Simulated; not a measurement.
Z-matrix (Å, degrees):
```
C
B 1 1.550
H 1 1.094 2 109.8
H 1 1.097 2 108.2 3 115.0
H 1 1.090 2 115.4 3 -124.8
O 2 1.383 1 124.5 3 134.7
H 2 1.196 1 122.8 3 -41.4
C 6 1.323 2 130.6 1 22.5
Se 8 1.757 6 127.3 2 38.9
H 8 1.089 6 111.2 2 -144.9
```

Total charge 0; spin multiplicity 1.

(1) List the ωB97M-V/def2-TZVPP orbital energies in eV. (Best estimate.)

Results:

(1) Computed: Occupied: -12367.76, -1588.06, -1422.81, -1422.81, -1422.74, -527.98, -285.12, -280.93, -217.52, -189.03, -160.45, -160.42, -160.17, -60.41, -60.38, -60.18, -60.16, -60.11, -33.58, -24.08, -22.70, -20.99, -17.58, -16.15, -15.54, -14.76, -13.86, -13.33, -12.21, -11.63, -9.76, -8.75. Lowest empty: -0.28, 1.52, 2.34, 3.06, 3.26, 3.63, 4.22, 4.38.

Wall time of a run on this molecule (10 atoms): wB97M-V/def2-TZVPP single point, 11 s. It ran on 4 threads of Intel Xeon Platinum 8175M. The host was shared, and the program was a development build.
